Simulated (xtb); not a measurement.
xtb input:

```bash
xtb mol.xyz --gfn 2 --sp --chrg -1 --uhf 0
```
mol.xyz:
```
4

Te    -0.00016315    -0.22127057     0.12767449
F     -1.91165551    -0.25385779    -0.29829245
F      0.00103462     1.40321533    -0.80966397
F      1.91156352     0.12909464     0.37028156
```

Question: What final total energy does it print?

Answer: -17.60507 Eh (GFN2-xTB).

This state (charge -1, singlet) is run at the relaxed geometry of the species with charge 0 and multiplicity 2.
